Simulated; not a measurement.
Species: Fm4+. Configuration: [Rn] 5f10 (the NIST ground configuration). Method: Dirac Kohn-Sham, PBE, spin-unpolarised, spherical densities, finite nucleus; open shells are shared between the two j in proportion to 2j + 1; Fermi nuclear charge, rms radius 5.89 fm (estimated from 0.836 A^(1/3) + 0.57 fm); computed with a radial shooting solver on a logarithmic mesh with Libxc functionals.

Spin-orbit splittings of the eigenvalues, e(l+1/2) - e(l-1/2), with zeta = 2 splitting/(2l+1) and mean radii in bohr:

| shell | occ. | splitting (eV) | zeta (eV) | <r> j=l-1/2 | <r> j=l+1/2 |
|---|---|---|---|---|---|
| 2p | 6 | 5846 | 3897 | 0.03950 | 0.05089 |
| 3p | 6 | 1376 | 917.4 | 0.1208 | 0.1412 |
| 3d | 10 | 264.4 | 105.8 | 0.1211 | 0.1270 |
| 4p | 6 | 373.6 | 249.1 | 0.2760 | 0.3147 |
| 4d | 10 | 66.34 | 26.53 | 0.3084 | 0.3195 |
| 4f | 14 | 18.43 | 5.265 | 0.3022 | 0.3075 |
| 5p | 6 | ? | ? | 0.5838 | 0.6646 |
| 5d | 10 | 14.43 | 5.771 | 0.7250 | 0.7522 |
| 5f | 10 | 2.204 | 0.6298 | 1.013 | 1.039 |
| 6p | 6 | 16.76 | 11.18 | 1.344 | 1.568 |

Estimate the 5p splitting.

Answer. 96.94 eV (zeta = 64.62 eV).

The calculation behind this took 0.21 s of wall time on one thread (processor not recorded).
